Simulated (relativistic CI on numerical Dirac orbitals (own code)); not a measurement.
**Judd-Ofelt analysis for Cm⁴⁺**

These numbers are calculated, not measured: Dirac-Coulomb-Breit CI, KLI orbitals optimised for each configuration, model QED, valence Slater integrals scaled by 0.85 (own radial code, finite nucleus).

Configuration 5f⁶ alone, in intermediate coupling. Take Ω₂ = 1.58, Ω₄ = 5.84, Ω₆ = 2.75 (10⁻²⁰ cm²) and refractive index n = 1.99 as given. A_ED = 64π⁴e²ν³ n(n² + 2)²/[27h(2J + 1)] Σ Ω_λ |U^λ|², in Gaussian units with ν in cm⁻¹, and A_MD is n³ times the free-ion magnetic-dipole rate; a dash marks a rate that is forbidden or under 2 % of the level's free-ion decay.

Emitting level ⁵D1 at 20394 cm⁻¹ (radiative decay alone: multiphonon quenching in a host is left out, and the level can lie too high or too low):

```tsv
To	ν (cm⁻¹)	U² squared	U⁴ squared	U⁶ squared	Free-ion A(M1) (s⁻¹)
⁷F0	20394	0.0000	0.0000	0.0000	-
⁷F1	16999	0.0213	0.0000	0.0000	-
⁷F2	13771	0.0066	0.0000	0.0000	51.2
⁷F3	11001	0.0287	0.0116	0.0000	-
⁷F4	8641	0.0000	0.0194	0.0000	-
⁷F5	6722	0.0000	0.0032	0.0007	-
⁷F0	5610	0.0000	0.0000	0.0000	8.02
⁷F6	5585	0.0000	0.0000	0.0000	-
```

Q: Give the rates, branching ratios and the radiative lifetime.

A: The rates are:

```csv
To,λ (nm),A_ED (s⁻¹),A_MD (s⁻¹),β (%)
⁷F0,490,0,0,0.0
⁷F1,588,313,0,24.7
⁷F2,726,51.7,404,35.9
⁷F3,909,285,0,22.5
⁷F4,1157,138,0,10.9
⁷F5,1488,11.9,0,0.9
⁷F0,1783,0,63.2,5.0
⁷F6,1791,0,0,0.0
```

τ_rad = 7.89e-04 s. Computed level positions enter as ν³, so measured ones would change the rates. For the strongest line (726 nm) and an assumed effective width Δλ = 16 nm (300 cm⁻¹), the Füchtbauer-Ladenburg formula σ = λ⁴A/(8πcn²Δλ) gives a peak emission cross-section of 0.27 × 10⁻²⁰ cm².

Run time: the run behind this took 0.22 s of wall time on one thread (processor not recorded).
